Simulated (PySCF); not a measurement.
Dipole moment and polarisability of Au(C2H4)Cl

Compound: Au(C2H4)Cl, C2H4AuCl (singlet state).
Geometry (PBE0-D3(BJ)/def2-SVP, Å), atoms numbered from 1 in this order:
```
atom  x, y, z in Å
Au1    0.001    0.003   -1.321
C2    -0.625    0.299    0.723
C3     0.624   -0.302    0.722
H4    -0.729    1.379    0.868
H5    -1.534   -0.295    0.865
H6     0.728   -1.383    0.864
H7     1.533    0.291    0.867
Cl8    0.002    0.008   -3.588
```

Level: CAM-B3LYP/def2-SVPD (PySCF), static field, nuclei fixed, core orbitals frozen in the response. The polarisability tensor in these axes (au):

```
x   58.02 -2.22 -0.03
y   -2.22 54.47 -0.10
z   -0.03 -0.10 99.10
```

Give the principal values, the mean and the anisotropy Δα = √{½[(α1 − α2)² + (α2 − α3)² + (α1 − α3)²]}.

Principal values 53.40, 59.09 and 99.11 au; mean 70.53 au = 10.45 Å³ = 11.63 × 10⁻⁴⁰ C²·m²/J; Δα = 43.14 au (61 % of the mean).

What is the dipole moment, and where does it point?

(0.00, -0.01, 6.30) D, 6.30 D in size, pointing from the negative to the positive side. Measured along this direction, the outermost atoms are Cl8 at the negative end and H5, H6, H4 and H7 at the positive end.

Estimate the molar refractivity from the static electronic polarisability.

Lorentz–Lorenz: R = (4π/3)N_A α = 2.5225 cm³/(mol·Å³) × 10.45 Å³ = 26.4 cm³/mol, in the limit of long wavelengths.

What depolarisation ratio follows for Rayleigh scattering of linearly polarised light, taking the static tensor?

ρ = 3Δα²/(45ᾱ² + 4Δα²) = 5584.4/(223853 + 7445.9) = 0.0241.

Refractivity n − 1 of an ideal gas of it at 400 K and 1 atm, from the electronic α?

N = p/kT = 1.8347 × 10¹⁹ cm⁻³, so n − 1 = 2π × N × 10.45 × 10⁻²⁴ cm³ = 1205 × 10⁻⁶ at long wavelengths, for an ideal gas.

Isolated species at its PBE0-D3(BJ)/def2-SVP geometry, gas phase. Atoms past krypton carry effective core potentials; spin–orbit coupling is left out.

These values come from a run that also computed excited states. Hardware: one thread, Arm Neoverse V1, shared host. Cost: 15 s.
